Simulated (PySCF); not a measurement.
PySCF input for Al(F)2(OH)(AsH3) (AlAsF2H4O), SMILES [AsH3].[OH][Al]([F])[F] (of its parts, which are bonded in the computed structure), neutral, multiplicity 1, PBE0/pcSseg-1. Coordinates come from a ωB97X-D3(BJ)/def2-SVP optimisation. A frequency run showed that this geometry is not a minimum. The structure was generated by enumeration; whether it is a known compound was not checked. One conformer was computed; it need not be the lowest.

```python
import numpy as np
from pyscf import gto, scf, dft
from pyscf.prop.nmr import rks as nmr

mol = gto.M(
    atom='''
    Al   -0.02777559    0.56493621    0.98899569
    F     1.52798996    0.32136994    1.55765745
    F    -1.21637406   -0.28973405    1.80151053
    O    -0.42328746    2.02730057    0.20080843
    H    -0.51861665    2.90078474    0.58197180
    As    0.04000815   -0.71573158   -1.20465337
    H     0.34028828   -2.18693802   -1.25262084
    H     1.01463420   -0.24008617   -2.24220347
    H    -1.21373548   -0.70191693   -2.02950924
    ''',
    basis='pcSseg-1',
    charge=0,
    spin=0,
    max_memory=1600,
    verbose=3,
)
mf = dft.RKS(mol, xc='pbe0')
mf.grids.level = 3
mf.conv_tol = 1e-10
mf.max_cycle = 100
mf.kernel()
n = nmr.NMR(mf)
n.verbose = 2
n.max_cycle_cphf = 60
sigma = n.kernel()
print('atom   isotropic/ppm   span/ppm')
for i, s in enumerate(sigma):
    w = np.linalg.eigvalsh((s + s.T) / 2)
    print(f'{mol.atom_symbol(i):2s}{i + 1:3d} {w.mean():14.3f} {w[2] - w[0]:11.3f}')
```

Output:

```
converged SCF energy = -2754.90436398186
atom   isotropic/ppm   span/ppm
Al  1        502.235     106.715
F   2        347.507     135.335
F   3        346.284     135.609
O   4        312.735      60.804
H   5         30.147      24.406
As  6       1787.929      69.146
H   7         27.774      19.196
H   8         27.691      18.929
H   9         27.673      18.892
```

The run converged.
